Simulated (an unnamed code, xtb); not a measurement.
Ranking isomers of CH3AlFIn

4 gas-phase structures of CH3AlFIn, found in a search over its isomers (lower ones may exist). Each was relaxed with GFN2-xTB; where two conformers were screened, the lower at r2SCAN-D4/def2-SVP is listed:

A. `[CH3][Al]([F])[In]`, a singlet
B. `[CH3][Al]([F])[In]`, a triplet
C. `[F][AlH][CH2][In]`, a singlet
D. a singlet given by its coordinates

D (Å):

```xyz
7

C    -0.9741    0.8558    0.6742
Al    0.0199   -0.8124    0.6734
F     0.3310   -1.2162   -0.9582
In   -0.4839    1.4108   -1.6530
H    -2.0444    0.5701    0.7271
H     0.7090   -1.9070    1.5130
H    -0.8032    1.4917    1.5554
```

Close contacts (Å): C1–Al2 1.94, C1–In4 2.44, Al2–F3 1.71, Al2–In4 3.26, C1–H5 1.11, C1–H7 1.10, Al2–H6 1.54.

Make a reasoned guess at their ranking by r2SCAN-D4/def2-SVP single-point energy.

Calculated order at r2SCAN-D4/def2-SVP: A (0.0), C (2.4), D (4.1), B (16.7) kcal/mol. CCSD(T)/def2-SVP + ΔMP2/def2-TZVPP after further relaxation puts C lowest instead.

Energies above the lowest of each column, in kcal/mol; the last columns are at B3LYP-D3(BJ)/def2-SVP geometries (a dash: not run or not comparable):

```
structure  GFN2-xTB  HF/STO-3G  r2SCAN-D4/def2-SVP  B3LYP-D3(BJ)/def2-SVP  CCSD(T)/def2-SVP + ΔMP2/def2-TZVPP
        A      12.4       20.7                 0.0                    0.2                                 3.1
        C       1.7        0.0                 2.4                    0.0                                 0.0
        D       0.0        6.9                 4.1           relaxes to C                                   –
        B         –       28.4                16.7                   18.4                                19.8
```

CCSD(T)/def2-SVP + ΔMP2/def2-TZVPP puts C lowest of those it was run on; GFN2-xTB picks D, r2SCAN-D4/def2-SVP picks A. CCSD(T)/def2-SVP + ΔMP2/def2-TZVPP orders those it was run on as C (0.0), A (3.1), B (19.8) kcal/mol. Flexible structures stand in one conformer each, not always the lowest. Frequencies (B3LYP-D3(BJ)/def2-SVP) were run for A, B, C alone. The ΔMP2 step shifts differences by up to 3.2 kcal/mol, which makes them less sure. GFN2-xTB has no spin polarisation and isn't compared across spin states. Open shells are spin-unrestricted. Atoms past krypton carry core potentials in the def2 sets, without spin–orbit terms. ΔMP2 is the change of the MP2 energy from the smaller to the larger basis.

Programs: unnamed code, xtb 6.7.1.

Wall times with 7 atoms in the input: unnamed code (21 runs), 1.9 s to 6.3 min each. They ran on one thread of AMD EPYC (Zen 3). The times give a sense of scale. The hosts were shared, so the times are rough. The unnamed code was a development build.
